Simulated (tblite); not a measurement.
Compound: C₃H₁₀AsB.
Bonds: C1–C2 (double), C2–B3, B3–As4, As4–C5. Hydrogens: H6, H7 on C1; H8 on C2; H9, H10 on B3; H11, H12 on As4; H13, H14, H15 on C5.
Bond orders are those of one Lewis drawing.

Computed with GFN2-xTB (tblite), gas phase: L-BFGS steps from a force-field or distance-geometry start until the largest atomic force falls under 0.01 eV/Å.

Step 5: E = -409.5703 eV
```
atom  x, y, z in Å  |  force x, y, z in eV/Å
C1      2.0204    0.8066    0.8901   -0.124   0.121  -0.283
C2      1.1486    1.1070   -0.0712    0.618   0.134   0.077
B3      0.6789    0.1010   -1.2260   -0.056  -0.075  -0.003
As4    -0.4977   -1.1656   -0.1863   -0.107  -0.679   0.059
C5     -2.0811   -0.2265    0.3470   -0.352   0.347   0.001
H6      2.4029   -0.1997    0.9665    0.078  -0.180   0.072
H7      2.4605    1.5289    1.5683   -0.230  -0.060   0.003
H8      0.8463    2.1384   -0.1424   -0.121   0.337   0.058
H9      1.5474   -0.5475   -1.7162    0.004   0.228  -0.178
H10    -0.1749    0.5340   -1.9605    0.315   0.074  -0.188
H11    -1.1326   -2.3487   -0.8692    0.083  -0.091   0.332
H12    -0.1199   -1.7711    1.1165   -0.081  -0.279  -0.066
H13    -2.8651   -0.7550    0.8925    0.211  -0.135  -0.039
H14    -1.7351    0.6176    0.9378   -0.057   0.202   0.218
H15    -2.5028    0.1886   -0.5688   -0.182   0.055  -0.064
```

Step 6: E = -409.6040 eV
```
atom  x, y, z in Å  |  force x, y, z in eV/Å
C1      2.0200    0.8065    0.8899   -0.008   0.097  -0.205
C2      1.1577    1.1137   -0.0764    0.470   0.122   0.050
B3      0.6840    0.1063   -1.2300   -0.070  -0.138  -0.042
As4    -0.4998   -1.1784   -0.1863   -0.053  -0.110  -0.022
C5     -2.0845   -0.2210    0.3480   -0.317   0.276  -0.006
H6      2.4058   -0.2023    0.9693    0.023  -0.069   0.038
H7      2.4586    1.5285    1.5727   -0.255  -0.103  -0.027
H8      0.8444    2.1455   -0.1386   -0.054   0.240   0.043
H9      1.5533   -0.5457   -1.7257   -0.068   0.266  -0.116
H10    -0.1728    0.5340   -1.9703    0.353   0.047  -0.108
H11    -1.1254   -2.3481   -0.8414   -0.087  -0.339   0.130
H12    -0.1339   -1.7847    1.0998   -0.001  -0.345   0.184
H13    -2.8656   -0.7612    0.8952    0.284  -0.028  -0.106
H14    -1.7365    0.6240    0.9452   -0.108   0.070   0.100
H15    -2.5096    0.1906   -0.5734   -0.110   0.014   0.086
```

Step 7: E = -409.6317 eV
```
atom  x, y, z in Å  |  force x, y, z in eV/Å
C1      2.0219    0.8064    0.8867    0.124   0.022  -0.066
C2      1.1711    1.1222   -0.0822    0.152   0.105  -0.100
B3      0.6854    0.1070   -1.2310   -0.006  -0.075  -0.035
As4    -0.5035   -1.1918   -0.1856   -0.022   0.347  -0.016
C5     -2.0912   -0.2113    0.3483   -0.112   0.119  -0.009
H6      2.4079   -0.2056    0.9718   -0.021   0.038  -0.004
H7      2.4517    1.5269    1.5752   -0.211  -0.090   0.006
H8      0.8420    2.1549   -0.1353    0.049   0.083   0.029
H9      1.5556   -0.5386   -1.7344   -0.081   0.232  -0.078
H10    -0.1633    0.5359   -1.9790    0.309   0.028  -0.057
H11    -1.1229   -2.3551   -0.8229   -0.209  -0.495   0.002
H12    -0.1415   -1.7998    1.0945    0.018  -0.347   0.282
H13    -2.8609   -0.7669    0.8956    0.237   0.028  -0.105
H14    -1.7395    0.6308    0.9528   -0.145  -0.014   0.003
H15    -2.5174    0.1933   -0.5765   -0.082   0.019   0.147
```

Step 8: E = -409.6583 eV
```
atom  x, y, z in Å  |  force x, y, z in eV/Å
C1      2.0258    0.8065    0.8820    0.181  -0.046   0.030
C2      1.1870    1.1324   -0.0901   -0.162   0.055  -0.215
B3      0.6871    0.1068   -1.2326    0.085   0.057  -0.013
As4    -0.5078   -1.1982   -0.1847   -0.023   0.483   0.033
C5     -2.0988   -0.1999    0.3484    0.126  -0.041  -0.009
H6      2.4098   -0.2082    0.9743   -0.047   0.113  -0.051
H7      2.4411    1.5238    1.5783   -0.133  -0.039   0.070
H8      0.8409    2.1655   -0.1315    0.156  -0.070   0.004
H9      1.5567   -0.5273   -1.7448   -0.047   0.148  -0.053
H10    -0.1481    0.5383   -1.9890    0.218   0.026  -0.027
H11    -1.1245   -2.3716   -0.8039   -0.241  -0.464  -0.046
H12    -0.1491   -1.8216    1.0939    0.005  -0.260   0.248
H13    -2.8522   -0.7724    0.8942    0.122   0.036  -0.056
H14    -1.7453    0.6374    0.9606   -0.164  -0.048  -0.062
H15    -2.5270    0.1965   -0.5771   -0.077   0.050   0.147
```

**Question.** Estimate the geometry and energy of step 9. (The exact step hangs on the optimiser's Hessian estimate; all steps are aligned on step 8, rigid shifts and turns removed.)

**Answer.** E = -409.6799 eV, largest force 0.354 eV/Å
```
atom  x, y, z in Å  |  force x, y, z in eV/Å
C1      2.0307    0.8070    0.8768    0.122  -0.043   0.036
C2      1.2008    1.1423   -0.0998   -0.304  -0.030  -0.179
B3      0.6917    0.1093   -1.2362    0.145   0.174  -0.004
As4    -0.5118   -1.1954   -0.1837   -0.035   0.274   0.071
C5     -2.1041   -0.1901    0.3486    0.257  -0.143  -0.012
H6      2.4110   -0.2086    0.9758   -0.047   0.127  -0.092
H7      2.4292    1.5202    1.5835   -0.066   0.008   0.112
H8      0.8429    2.1748   -0.1274    0.220  -0.152  -0.034
H9      1.5580   -0.5144   -1.7567    0.015   0.050  -0.034
H10    -0.1306    0.5405   -2.0001    0.113   0.044  -0.015
H11    -1.1291   -2.3949   -0.7817   -0.188  -0.259  -0.038
H12    -0.1592   -1.8487    1.0942   -0.013  -0.108   0.147
H13    -2.8421   -0.7772    0.8923    0.005   0.011   0.005
H14    -1.7541    0.6429    0.9670   -0.151  -0.030  -0.082
H15    -2.5378    0.2004   -0.5746   -0.072   0.078   0.120
```

The energy changes by -0.0216 eV. The first-order estimate −F·Δx gives -0.0316 eV and the mean of the old and new forces, exact on a quadratic surface, -0.0215 eV. The step makes an angle of 60° with the force vector and moves no atom by more than 0.032 Å.

The cost below is that of the whole relaxation. Hardware: one thread of an Arm Neoverse V1, shared host with 32 logical CPUs at a one-minute load of 26. Cost: 0.78 s wall.
